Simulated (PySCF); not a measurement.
**One change to the structure, seen by NMR**

Starting compound: SMILES C=C(C)[Si](C)(C)C, C6H14Si.

1H NMR (400 MHz, computed): δ 5.96 (br s, 1H), 5.43 (br s, 1H), 1.92 (s, 3H), 0.09 (s, 9H). 13C{1H} NMR (computed): δ 157.3 (C), 131.4 (CH2), 27.1 (CH3), -1.4 (CH3).

- NMR shieldings at PBE0/pcSseg-1/GIAO
- GFN2-xTB structure
- run in PySCF 2.14
- single conformer, in vacuum, non-relativistic Hamiltonian, averaged over atoms made equivalent by symmetry, fast rotation or ring inversion

δ = σ(ref) − σ, references computed at the same level: 1H and 13C vs TMS. Where no couplings were computed, multiplicities follow the n + 1 count of equivalent neighbours, and m marks all less simple cases (inequivalent or close neighbours, rings, F or P nearby). Shifts are as computed. Against solution values, carbons near 30 ppm lie about +3 ppm off and those near 130 ppm about +5 ppm. Of 1309 compounds with measured shifts, 239 miss one by over three times the rms of a fit or turn the order of signals round; such compounds aren't used in these exercises.

Product 1. 1H NMR (400 MHz, computed): δ 6.86 (t, 1H), 1.81 (s, 3H), 1.60 (m, 2H), 0.29 (s, 6H). 13C{1H} NMR (computed): δ 160.8 (C), 149.6 (CH), 23.1 (CH2), 21.8 (CH3), -0.7 (CH3).

Product 2. 1H NMR (400 MHz, computed): δ 6.04 (br s, 1H), 5.42 (br s, 1H), 3.83 (q, 2H), 1.97 (s, 3H), 0.23 (s, 6H), 0.07 (t, 3H). 13C{1H} NMR (computed): δ 156.2 (C), 132.3 (CH2), 27.5 (CH3), -2.6 (CH3), -11.2 (CH3).

Product 3. 1H NMR (400 MHz, computed): δ 6.76 (br s, 1H), 6.54 (br s, 1H), 4.24 (s, 3H), 0.15 (s, 9H). 13C{1H} NMR (computed): δ 155.7 (C), 150.9 (CH2), -0.8 (CH3).

Question: Each product comes from one edit: SiH2 inserted into a Si-C bond (`C=C(C)[Si](C)(C)[SiH2]C`); C replaced by Si (`C=C([SiH3])[Si](C)(C)C`); ring closed by a new C-C bond (`CC1=CC[Si]1(C)C`). Which is which?

Answer: 
- Product 1: ring closed by a new C-C bond, CC1=CC[Si]1(C)C. δH 1.81: hydrogen on an allylic methyl carbon; allylic position. δH 1.60: hydrogen on an allylic sp3 CH2 bonded to Si; allylic position.
- Product 2: SiH2 inserted into a Si-C bond, C=C(C)[Si](C)(C)[SiH2]C. δC -2.6, -11.2: methyl carbon bonded to Si; an electropositive neighbour leaves it electron-rich and shielded. δH 1.97: hydrogen on an allylic methyl carbon; allylic position.
- Product 3: C replaced by Si, C=C([SiH3])[Si](C)(C)C. δC -0.8: methyl carbon bonded to Si; an electropositive neighbour leaves it electron-rich and shielded. δH 6.76, 6.54: hydrogen on a terminal =CH2 carbon; a vinylic proton, deshielded by the sp2 carbon and the C=C anisotropy.

Run times: 4 timed runs behind this (PBE0/pcSseg-1 NMR shielding; inputs of 19 to 24 atoms) took 53 to 91 s of wall time each, on one thread of Arm Neoverse N1. The hosts were shared with other jobs, which can slow a run.
